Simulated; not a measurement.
The gradient vanishes at this geometry of W(O)3 (point group Cs).

```xyz
4

W     -0.1646    -0.2185    -0.1724
O      1.6410    -0.2961    -0.6613
O     -0.5035    -0.7250     1.4385
O     -0.9729     1.2396    -0.6047
```
Charge 0, spin multiplicity 3.

### Question
Is this stationary point a minimum or a saddle point for r2SCAN/def2-TZVP with def2 ECPs, unrestricted as run? Give the evidence from the Hessian.

### Answer
Minimum. Vibrational wavenumbers (cm⁻¹): 138, 203, 295, 612, 901, 982. At this level the state lies 149.7 kJ/mol above the end found at multiplicity 1. At this point <S²> = 2.01. Spin–orbit coupling is left out, which matters for heavy atoms.
